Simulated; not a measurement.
All-electron atom: Al2+ in [Ne] 3s0.75 4f0.25 (fractional occupations, a model configuration). Calculated with a radial shooting solver on a logarithmic mesh with Libxc functionals: non-relativistic Kohn-Sham, PBE, spin-unpolarised, spherical densities, point nucleus.

Unscreened Slater integrals over Kohn-Sham orbitals (cm^-1). Empty in this configuration: 3p.

F0(4f,4f): 28400
F2(4f,4f): 15844
F4(4f,4f): 10578
F6(4f,4f): 7826.2
F0(4f,3s): 35298
G3(4f,3s): 1820.5
F0(4f,2p): 35472
F2(4f,2p): 663.15
G2(4f,2p): 13.424
G4(4f,2p): 8.5590
F0(4f,2s): 35472
G3(4f,2s): 7.5229
F0(4f,3p): 35132
F2(4f,3p): 8467.0
G2(4f,3p): 3785.6
G4(4f,3p): 2481.0
F0(3s,3s): 90845
F0(3s,2p): 120260
G1(3s,2p): 9016.3
F0(3s,2s): 119660
G0(3s,2s): 7106.6
F0(3s,3p): 84054
G1(3s,3p): 55580
F0(2p,2p): 336990
F2(2p,2p): 153680
F0(2p,2s): 325430
G1(2p,2s): 194890
F0(2p,3p): 106680
F2(2p,3p): 17433
G0(2p,3p): 7490.0
G2(2p,3p): 7197.0
F0(2s,2s): 318240
F0(2s,3p): 105890
G1(2s,3p): 5928.0
F0(3p,3p): 78695
F2(3p,3p): 40405

Derived for the open shells (J is the average intra-shell exchange parameter used in DFT+U). 4f: F4/F2 = 0.668, F6/F2 = 0.494, J = (286 F2 + 195 F4 + 250 F6)/6435 = 1329 cm^-1.

The calculation behind this took 0.11 s of wall time on one thread (processor not recorded).
